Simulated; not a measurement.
Cu(CO)(OH) (CHCuO2), 5 atoms. Hardware: 4 threads of Intel Xeon on a shared host.

The 6-31G sets use Cartesian d functions. Correlated methods freeze 12 core orbitals.

Task: How many basis functions does each of these runs have, and roughly what does it cost? r2SCAN-D4/def2-TZVPD, charge -1 doublet at the geometry of the charge 0 singlet, energy, from earlier orbitals; PBE-D4/def2-TZVP, charge 0 triplet at the geometry of the charge 0 singlet, energy, from earlier orbitals; MP2/def2-TZVP, charge 0 singlet, energy, from earlier orbitals; B3LYP-D4/6-31G, charge 0 singlet, energy; LC-ωPBE/def2-TZVP, charge 0 singlet, energy, from earlier orbitals; PBE0-D4/def2-TZVP, charge 0 singlet, relaxation, 8 steps; PBE-D4/def2-TZVPD, charge 0 singlet, energy, from earlier orbitals; PBE0-D4/def2-TZVP, charge 1 doublet at the geometry of the charge 0 singlet, energy, from earlier orbitals; PBE-D4/def2-TZVPD, charge -1 doublet at the geometry of the charge 0 singlet, energy, from earlier orbitals; B2PLYP/def2-TZVP, charge 0 singlet, energy, from earlier orbitals; PBE0-D4/def2-TZVP, charge 0 singlet, energy, from earlier orbitals; BHLYP-D4/def2-TZVP, charge 0 singlet, energy, from earlier orbitals.

Result: Other jobs shared the machine, so times can vary by a factor of up to 3. A dash marks memory too small to be measured apart from the calling script's.

```csv
run,functions,fitting or Cholesky vectors,wall time,peak host memory (GiB)
"B3LYP-D4/6-31G, charge 0 singlet, energy",58,596,1.2 s,–
"PBE-D4/def2-TZVPD, charge 0 singlet, energy, from earlier orbitals",174,1062,2.3 s,–
"LC-ωPBE/def2-TZVP, charge 0 singlet, energy, from earlier orbitals",144,979,2.4 s,–
"BHLYP-D4/def2-TZVP, charge 0 singlet, energy, from earlier orbitals",144,1187,2.5 s,–
"MP2/def2-TZVP, charge 0 singlet, energy, from earlier orbitals",144,1131,2.5 s,–
"PBE0-D4/def2-TZVP, charge 0 singlet, energy, from earlier orbitals",144,1068,3.2 s,–
"B2PLYP/def2-TZVP, charge 0 singlet, energy, from earlier orbitals",144,1131,4.5 s,–
"PBE-D4/def2-TZVPD, charge -1 doublet at the geometry of the charge 0 singlet, energy, from earlier orbitals",174,1062,9.5 s,–
"PBE0-D4/def2-TZVP, charge 1 doublet at the geometry of the charge 0 singlet, energy, from earlier orbitals",144,1068,10 s,0.61
"PBE-D4/def2-TZVP, charge 0 triplet at the geometry of the charge 0 singlet, energy, from earlier orbitals",144,979,13 s,–
"r2SCAN-D4/def2-TZVPD, charge -1 doublet at the geometry of the charge 0 singlet, energy, from earlier orbitals",174,1062,18 s,–
"PBE0-D4/def2-TZVP, charge 0 singlet, relaxation, 8 steps",144,1068,23 s,–
```
